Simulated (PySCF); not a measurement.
B(Cl)(Me)(SiH3) (CH6BClSi), SMILES [SiH3]B(Cl)C.

Geometry optimised at B3LYP-D3(BJ)/def2-SVP. This is a generated structure with no PubChem entry under its InChIKey; it may be hypothetical.

Two levels are set side by side: PBE/def2-TZVP (PySCF) and CAM-B3LYP/def2-TZVP (PySCF). Same geometry, gas phase. Differences are taken from unrounded values.

| quantity | CAM-B3LYP | PBE | PBE minus CAM-B3LYP |
|---|---|---|---|
| orbital gap (eV) | 8.58 | 3.87 | -4.71 |
| highest occupied level (eV) | -9.21 | -6.62 | 2.60 |
| lowest empty level (eV) | -0.64 | -2.75 | -2.11 |
| dipole moment (D) | 1.39 | 1.32 | -0.07 |
| mean polarisability (bohr³) | 66.8 | 70.7 | 4.0 |

Without exact exchange PBE keeps part of each electron's self-repulsion, which lifts occupied levels and narrows the gap. Loosely held outer electrons make PBE densities more polarisable. Differences between two approximate levels are no errors against the true value.

Rough cost on one machine, each run with all the roots and properties that it gave: CAM-B3LYP against PBE within a factor of 2.
